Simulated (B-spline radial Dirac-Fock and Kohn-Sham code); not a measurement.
Levels of muonic ²⁹³Lv

Nucleus: ²⁹³Lv, uniformly charged sphere, rms radius 6.1226 fm (empirical formula).

Input of the calculation (task.json; shells as n, l, electrons):

```json
{"items": [{
  "Z": 116,
  "q": 0,
  "cfg": [[1, 0, 2], [2, 0, 2], [2, 1, 6], [3, 0, 2], [3, 1, 6], [3, 2, 10], [4, 0, 2], [4, 1, 6], [4, 2, 10], [4, 3, 14], [5, 0, 2], [5, 1, 6], [5, 2, 10], [5, 3, 14], [6, 0, 2], [6, 1, 6], [6, 2, 10], [7, 0, 2], [7, 1, 4]],
  "A": 293,
  "rrms": 6.1226,
  "do": "muonic",
  "nuclei": [[293, 293.204583, 6.1226, "empirical formula", "sphere"]]
}]}
```

Command: `python xray2_run.py task.json out`

Model: the Dirac equation of a negative muon with reduced mass in the field of a spherical finite nucleus, with the Uehling potential to all orders; nuclear polarisation, deformation, hyperfine structure, self-energy, higher-order vacuum polarisation, relativistic recoil and electron screening are left out. Program: a radial B-spline solver. For strongly deformed nuclei the low levels mix with nuclear rotations, which this model lacks.

| level | binding (keV) | point nucleus, no QED (keV) | vacuum polarisation (keV) | ⟨r⟩ (fm) |
| --- | --- | --- | --- | --- |
| 1s1/2 | 16350 | 49390 | 96.214 | 7.4 |
| 2s1/2 | 6318 | 13170 | 34.887 | 19.3 |
| 2p1/2 | 9009 | 13170 | 60.719 | 11.9 |
| 2p3/2 | 8658 | 9927 | 56.881 | 12.5 |
| 3s1/2 | 3248 | 5448 | 15.069 | 38.0 |
| 3p1/2 | 4105 | 5448 | 21.984 | 28.3 |
| 3p3/2 | 4019 | 4483 | 21.212 | 28.9 |
| 3d3/2 | 4443 | 4483 | 26.538 | 21.4 |
| 3d5/2 | 4290 | 4292 | 24.115 | 22.5 |
| 4d3/2 | 2485 | 2511 | 11.729 | 43.6 |
| 4d5/2 | 2425 | 2430 | 10.911 | 44.8 |
| 4f5/2 | 2439 | 2430 | 10.119 | 37.8 |
| 4f7/2 | 2402 | 2392 | 9.584 | 38.8 |

Question: By how much does the finite nuclear size lower the 1s binding energy?

Answer: By 33130 keV, 67.09 % of the point-nucleus value (point value plus vacuum polarisation less the binding energy). The 1s orbit has ⟨r⟩ = 7.4 fm.
